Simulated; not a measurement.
A geometry relaxed with B3LYP-D3(BJ)/def2-TZVP, charge 0, multiplicity 1:

```xyz
8

C     -1.5683    -0.0941    -0.1929
C     -0.2691     0.2093    -0.1444
Ge     1.0630    -1.2760    -0.1015
O      2.5752    -0.2918    -0.0430
H     -2.3556     0.6538    -0.2187
H     -1.9076    -1.1274    -0.2093
H      0.0150     1.2622    -0.1300
H      2.4474     0.6640    -0.0442
```

Problem. Write the SMILES and the bond lengths and angles.

Solution. `C=[CH][Ge][OH]`
Bonded distances (Å): C1–C2 1.335, C1–H5 1.086, C1–H6 1.088, C2–Ge3 1.996, C2–H7 1.091, Ge3–O4 1.805, O4–H8 0.964. Bond angles (°): C2–C1–H5 123.3, C2–C1–H6 121.3, H5–C1–H6 115.3, C1–C2–Ge3 118.8, C1–C2–H7 118.3, Ge3–C2–H7 123.0, C2–Ge3–O4 98.9, Ge3–O4–H8 115.4.
